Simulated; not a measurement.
Consider the ligand exchange at the Si–C bond: `CC(C)(C)C[SiH3]` + `CCS` → `CCS[SiH3]` + `CC(C)(C)C`.

Computed with an electronic-structure code on PBE0-D4/def2-TZVP structures; ΔE is electronic, products minus reactants. CCSD(T)/CBS adds triple-zeta CCSD(T) − MP2 to the extrapolated MP2 energy (def2 sets, frozen cores). This one scheme is used for every species. Functionals use def2-TZVPP. HSE06 is defined as in plane-wave codes. One conformer a species, not always the lowest.

```csv
level,ΔE (kcal/mol)
PBE-D4,-16.3
HSE06,-17.2
```

(1) What does CCSD(T)/CBS give? (An estimate is asked.)

Largest T1 diagnostic among the species: 0.010.

Answers

(1) The calculation gave: -16.2 kcal/mol. The listed levels differ from it by -0.1, -1.0 kcal/mol.

In def2-TZVPP, CCSD(T) changes the Hartree–Fock value by +2.7 kcal/mol (the triples alone add +0.1 kcal/mol) and MP2 changes it by +1.8 kcal/mol. At CCSD(T), def2-SVP lies +1.5 kcal/mol from the extrapolated value and def2-TZVPP +0.6 kcal/mol.

CCSD(T)/CBS has its own doubt, a few kJ/mol and more with outer-core shells, so smaller differences from it don't rank the levels.

Wall times of runs on species here: PBE0-D4/def2-TZVP vibrational analysis (2 runs), 50 s to 6.6 min each. They ran on 2 to 4 threads of Intel Xeon Platinum 8259CL (where recorded). Some shared hosts; development build.
